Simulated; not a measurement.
Series: H-ended zinc-blende BN [110] rods of face-fused cages. Isolated molecules, 0 K electronic values unless said otherwise. Each species was relaxed from one start; no search for lower structures was made at this level.

The numbers are results of PBE-D3(BJ)/def2-SVP run with an electronic-structure code, not measurements. All candidates: neutral, multiplicity 1.

| Item | Result |
|---|---|
| HOMO–LUMO gap | 3.69 eV |
| LUMO | -1.15 eV |
| vertical ionisation energy (Delta-SCF) | 7.36 eV |

Task: Name which member has these values.
(A) B15N15H36 rod of 6 cages
(B) B23N23H52 rod of 10 cages
(C) B7N7H20 rod of 2 cages
(D) B19N19H44 rod of 8 cages

Result: C, B7N7H20 rod of 2 cages. The others give B23N23H52 rod of 10 cages: 0.00 eV, -3.21 eV, 5.06 eV; B15N15H36 rod of 6 cages: 0.89 eV, -2.64 eV, 5.90 eV; B19N19H44 rod of 8 cages: 0.13 eV, -3.05 eV, 5.47 eV. The rods are polar: the dipole grows from 13 D at 2 cages to 57 D at 10 as the PBE gap closes. All the neutral rods are closed-shell solutions; where the gap is near zero (8 and 10 cages) an open-shell state may lie lower.
